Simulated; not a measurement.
## Abstraction of H: GaH2(NH2) + GeH(CH2)(CH3)2 → GaH(NH2) + GeH(CH3)3

Species: GaH2(NH2), singlet; GeH(CH2)(CH3)2, doublet; GaH(NH2), doublet; GeH(CH3)3, singlet. A radical takes H: the energy is the difference in strength between the Ga–H bond broken and the C–H bond made.

Shapes, held fixed at every level: PBE0-D4/def2-TZVP. Flexible molecules stand in one conformer, not always the lowest. Programs: an electronic-structure code. The zero-point and thermal change to 298 K, harmonic and unscaled (PBE0-D4/def2-TZVP), is +13.2 kJ/mol.

| level | kind | ΔH(298 K) (kJ/mol) | less CCSD(T)/def2-TZVPP |
| --- | --- | --- | --- |
| MP2/def2-SVP | perturbation theory | -90.2 | -12.6 |
| SPW92/def2-TZVPP | LDA | -99.9 | -22.3 |
| BHLYP-D4/def2-TZVPP | global hybrid | -73.1 | +4.5 |
| PBE0-D4/def2-TZVPP | global hybrid | -84.3 | -6.7 |
| wB97X-V/def2-TZVPP | range-separated hybrid | -76.4 | +1.2 |
| B2PLYP/def2-TZVPP | double hybrid | -81.5 | -3.9 |
| CCSD(T)/def2-SVP | coupled cluster or CI | -80.1 | -2.5 |
| CCSD(T)/def2-TZVPP | coupled cluster or CI | -77.6 | 0.0 |

The highest level, CCSD(T)/def2-TZVPP, gives ΔH(298 K) = -77.6 kJ/mol; the levels span -99.9 to -73.1. The column of differences is taken from that level and isn't an error. No measured value is set beside it here. Open shells run unrestricted. Relativity is left out for Ga, Ge. Outer-core shells of Ga, Ge are correlated, in sets that cover them unevenly.

Cost: 32 timed runs behind this (inputs of 5 to 14 atoms) took 0.25 s to 2.8 min of wall time each (median 5.1 s), on 2 to 4 threads of various AMD EPYC and Intel Xeon processors (where recorded), plus one NVIDIA H100 GPU for 9 of the runs. Some hosts and some GPUs were shared with other jobs. The program was a development build.
